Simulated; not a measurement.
Values are calculated unless marked as measured or tabulated.
Polarisability of the einsteinium ion Es3+, [Rn] 5f10, at imaginary frequency. Code: a radial shooting solver on a logarithmic mesh with Libxc functionals. Model: scalar-relativistic Kohn-Sham, LDA (Slater exchange, VWN5 correlation), spin-polarised, spherical densities, finite nucleus; open shells are filled with parallel spins first (spin-orbit coupling, left out, can overturn this in heavy ions); Fermi nuclear charge, rms radius 5.85 fm (estimated from 0.836 A^(1/3) + 0.57 fm). Response by self-consistent Sternheimer equations with the Hartree and adiabatic LDA kernel, the relativistic mass of each level held fixed and spin-orbit coupling left out.

| w (hartree) | alpha1(iw) (bohr^3) |
|---|---|
| 0.00266 | 7.254 |
| 0.0143 | 7.252 |
| 0.0360 | 7.241 |
| 0.0697 | 7.205 |
| 0.118 | 7.117 |
| 0.186 | 6.938 |
| 0.280 | 6.625 |
| 0.413 | 6.143 |
| 0.605 | 5.471 |
| 0.892 | 4.580 |
| 1.35 | 3.480 |
| 2.12 | 2.295 |
| 3.59 | 1.245 |
| 6.94 | 0.4961 |
| 17.5 | 0.1134 |

Static values: alpha1 = 7.254 bohr^3 (1.075 angstrom^3; uncoupled 15.93). C6 = 51.42, triple-dipole C9 = 251.9 atomic units. One-pole (London) frequency 4 C6 / (3 alpha1^2) = 1.303 hartree, against 1.209 for minus the highest occupied eigenvalue.

Cost: the calculation behind this took 1.9 s on one thread (processor not recorded).
